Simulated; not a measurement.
Reactions of BrFH$_{2}$InN, SMILES `[NH2][In]([F])[Br]`.

Isolated molecules relaxed with PBE0-D4/def2-TZVP; ΔE leaves out vibrations. CBS: MP2 limit from def2 TZ/QZ plus the TZ coupled-cluster correction, frozen cores. This one scheme is used for every species, atoms too. DFT in def2-TZVPP. No spin–orbit coupling; open shells (•) take unrestricted orbitals. Spin–orbit coupling would lower the free atoms: a little for F; clearly for Br; strongly for In. Elements past krypton have def2 core potentials. Bonds to Br, In are less sure, by a few kJ/mol each and by 10 to 20 or more in all where they break to atoms, as the def2 sets lack core-valence functions. Scalar relativity is left out up to krypton. Each species was taken in one conformer, which may not be the lowest.

| reaction | CCSD(T)/CBS(def2) (eV) |
| --- | --- |
| `[NH2][In]([F])[Br]` + NH₃ → `[NH2][In]([NH2])[Br]` + H–F | 0.44 |
| `[NH2][In]([F])[Br]` + CH₄ → `[CH3][In]([NH2])[Br]` + H–F | 0.65 |
| `[NH2][In]([F])[Br]` + H₂O → `[OH][In]([F])[Br]` + NH₃ | ? |
| `[NH2][In]([F])[Br]` + HBr → `[NH2][In]([Br])[Br]` + H–F | -0.85 |
| `[NH2][In]([F])[Br]` → Br• + F• + 2 H• + In• + N• | 18.32 |

(1) Fill in the missing values. (Best estimate.)

Largest T1 diagnostic: 0.015, for In•.

Answers

(1) The program gave: `[NH2][In]([F])[Br]` + H₂O → `[OH][In]([F])[Br]` + NH₃: -0.07 eV.

Wall-clock times of runs on species here (2 to 9 atoms): PBE0-D4/def2-TZVPP single point (10 runs), 0.15 to 10 s each; PBE0-D4/def2-TZVP vibrational analysis (10 runs), 0.8 s to 7.3 min each. They ran on 2 to 4 threads of various AMD EPYC, Arm Neoverse and Intel Xeon processors (where recorded). Some hosts were shared, and the program was a development build.
